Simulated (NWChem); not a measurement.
```json
[
 {"": "A", "SMILES": "[NH2][Sc]([OH])[OH]", "formula": "ScNH4O2", "geometry optimised at": "PBE0/def2-SVP"},
 {"": "B", "SMILES": "[F][Ti]([F])([F])[F]", "formula": "TiF4", "geometry optimised at": "PBE0/def2-SVP"},
 {"": "C", "SMILES": "[Ge]([F])([F])([F])[F]", "formula": "GeF4", "geometry optimised at": "PBE0/def2-SVP"},
 {"": "D", "SMILES": "[NH2][Ga]([OH])[OH]", "formula": "GaNH4O2", "geometry optimised at": "PBE0/def2-SVP"}
]
```

Question: Rank by static isotropic polarisability, lowest first, as NWChem gives it at CAM-B3LYP/def2-SVPD. Flexible species stand in one conformer each, which need not be the lowest.

Answer: C (26.9 bohr³), B (32.2 bohr³), D (43.0 bohr³), A (50.9 bohr³)
